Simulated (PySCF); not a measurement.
Spectroscopy problems

No solvent model, equivalent nuclei averaged, a single conformation, non-relativistic. NMR shieldings at PBE0/pcSseg-1/GIAO; structure optimised with GFN2-xTB; PySCF.

Chemical shifts δ = σref − σ; 1H (σref 31.72), 13C (σref 186.93) against TMS, all at this level. Splittings of carbon signals by F and P are missing where no couplings were computed. Where no couplings were computed, multiplicities follow the n + 1 count of equivalent neighbours, and m marks all less simple cases (inequivalent or close neighbours, rings, F or P nearby). Shifts are as computed. Against solution values, carbons near 30 ppm lie about +3 ppm off and those near 130 ppm about +5 ppm. Of 1211 compounds with measured shifts, 218 miss one by over three times the rms of a fit or turn the order of signals round; such compounds aren't used in these exercises. OH and NH positions are gas-phase values without hydrogen bonding to other molecules.

Problem. CH6NPSi. 1H NMR (300 MHz, computed): δ 8.75 (m, 1H), 8.67 (m, 1H), 5.59 (m, 2H), 1.02 (m, 2H). 13C{1H} NMR (computed): δ 172.8. What is it?

Solution. SMILES [SiH2](N=C)P. Carbon types of the structure: 1 × CH2, leaving 4 H on heteroatoms. δC 172.8: C=N carbon. δH 8.75, 8.67: hydrogen on a C=N carbon. δH 5.59: hydrogen on a silicon bonded to N, P. δH 1.02: hydrogen on a phosphorus bonded to Si.

Problem. C9H9N. 1H NMR (400 MHz, computed): δ 7.96 (d, 1H), 7.51 (m, 1H), 7.46 (m, 1H), 7.44 (m, 1H), 7.38 (br s, 1H), 6.93 (s, 1H), 2.56 (s, 3H). 13C{1H} NMR (computed): δ 140.2 (C), 132.3 (C), 127.0 (CH), 124.8 (CH), 124.1 (CH), 123.7 (CH), 117.2 (C), 114.3 (CH), 12.6 (CH3). Give a structure.

Solution. `Cc1c[nH]c2ccccc12`. Rings plus π bonds: 6 (2 rings in the answer). 9 carbon signals for 9 carbons: no two carbons are equivalent. Carbon types of the structure: 3 × C, 5 × CH, 1 × CH3, leaving 1 H on heteroatoms. δC 140.2, 132.3: ring-fusion aromatic carbon. δC 127.0, 124.1, 123.7, 114.3: aromatic CH. δC 124.8: aromatic CH next to a ring nitrogen. δC 117.2: substituted aromatic carbon.

This is the structure that produced the data.

Of two timed runs behind this (PBE0/pcSseg-1 NMR shielding; inputs of 10 to 19 atoms), the shorter took 14 s of wall time and the longer 63 s, on one thread of Intel Xeon at 2.7 GHz (where recorded). Some hosts were shared with other jobs.
